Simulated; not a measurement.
Reactions of CH₆Sn, SMILES `[CH3][SnH3]`.

Calculated with an electronic-structure code (gas phase, PBE0-D4/def2-TZVP geometries, no zero-point term in ΔE). CCSD(T)/CBS adds triple-zeta CCSD(T) − MP2 to the extrapolated MP2 energy (def2 sets, frozen cores). This one scheme is used for every species. DFT in def2-TZVPP. Triplets are unrestricted, without spin–orbit coupling. Elements past krypton have def2 core potentials. For Ge, I, Sb, Se, Sn outer-core shells are correlated without core-valence functions, which leaves a few kJ/mol of doubt a bond. Scalar relativity is left out up to krypton. One conformer a species, not always the lowest.

```
                                                                  reaction  CCSD/CBS(def2) (eV)  r2SCAN-D4 (eV)
`[CH3][SnH3]` + `C[NH][GeH]([OH])[Cl]` → `C[NH][GeH]([Cl])[O]C` + `[SnH4]`                 0.89            0.81
                             `[CH3][SnH3]` + `O=CO` → `O=C[O][SnH3]` + CH₄                -0.71           -0.77
                                `[CH3][SnH3]` + H₂Se → `[SeH][SnH3]` + CH₄                -1.06           -1.08
                              `[CH3][SnH3]` → `[CH2]` (triplet) + `[SnH4]`                 4.70            4.52
            `[CH3][SnH3]` + `[NH2][SbH][OH]` → `C[O][SbH][NH2]` + `[SnH4]`                 0.84            0.75
                   `[CH3][SnH3]` + `COC(=N)Cl` → `CO[C](=N)[SnH3]` + `CCl`                 0.16            0.25
                    `[CH3][SnH3]` + `[AlH2][SH]` → `[AlH2][S][SnH3]` + CH₄                -0.95           -0.98
                          `[CH3][SnH3]` + `FCCF` → `FC[CH](F)[SnH3]` + CH₄                 0.15            0.08
                     `[CH3][SnH3]` + `CS[SiH3]` → `C[S][SnH2][CH3]` + SiH₄                -0.11           -0.04
                                    `[CH3][SnH3]` + HI → `[SnH3][I]` + CH₄                -1.45           -1.45
```

Task: Give the CCSD(T)/CBS values in the same order. (Best estimate.)

Result: The calculation gave: 0.90, -0.73, -1.05, 4.82, 0.85, 0.16, -0.96, 0.12, -0.12, -1.43 eV.

Largest T1 diagnostic: 0.017, for `O=C[O][SnH3]`.

Wall times of runs on species here (2 to 14 atoms): PBE0-D4/def2-TZVPP single point (24 runs), 0.25 to 7 s each on 2 to 4 threads, plus one NVIDIA H100 GPU for one of the runs; r2SCAN-D4/def2-TZVPP single point (24 runs), 0.6 to 9 s each on 2 to 4 threads, plus one NVIDIA H100 GPU for one of the runs; CCSD(T)/def2-TZVPP single point (24 runs), 0.55 s to 9.5 min each on 2 to 4 threads, plus one NVIDIA H100 GPU for 2 of the runs; PBE0-D4/def2-TZVP vibrational analysis (19 runs), 1.7 s to 3.1 min each on 2 to 4 threads. They ran on various AMD EPYC and Arm Neoverse processors (where recorded). Some hosts and some GPUs were shared with other jobs. The program was a development build.
